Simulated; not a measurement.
Correlation energies from several functionals, in hartree. Species: Ac3+ [Rn]; Mg [Ne] 3s2; Si3+ [Ne] 3s1. Calculated with a radial shooting solver on a logarithmic mesh with Libxc functionals: non-relativistic Kohn-Sham, exchange-only LDA, spin-polarised, spherical densities, point nucleus. Every spin shell is full or empty, so the densities are truly spherical. Functionals are evaluated on that one density, not self-consistently.

\begin{tabular}{lrrr}
functional & Ac3+ & Mg & Si3+ \\ \hline
PW92 & -9.1849 & -0.88568 & -0.90734 \\
VWN5 & -9.2211 & -0.88979 & -0.91201 \\
PZ & -9.1961 & -0.88309 & -0.90430 \\
Wigner & -4.6731 & -0.60399 & -0.54678 \\
Chachiyo & -9.0893 & -0.86856 & -0.89171 \\
PBE & -5.4232 & -0.40710 & -0.39956 \\
PBEsol & -6.0635 & -0.48165 & -0.47360 \\
LYP & -4.7391 & -0.45987 & -0.45485 \\
P86 & -6.0948 & -0.46144 & -0.45186 \\
PW91 & -5.8187 & -0.44668 & -0.44470 \\
OP (B88) & -4.6586 & -0.44265 & -0.44234 \\
TPSS & -5.4207 & -0.41172 & -0.40102 \\
revTPSS & -5.4635 & -0.42518 & -0.41054 \\
B95 & -6.7817 & -0.46727 & -0.47974 \\
\end{tabular}

Cost: 3 timed runs behind this needed 0.1 to 0.27 s of wall time each, on one thread (processor not recorded).
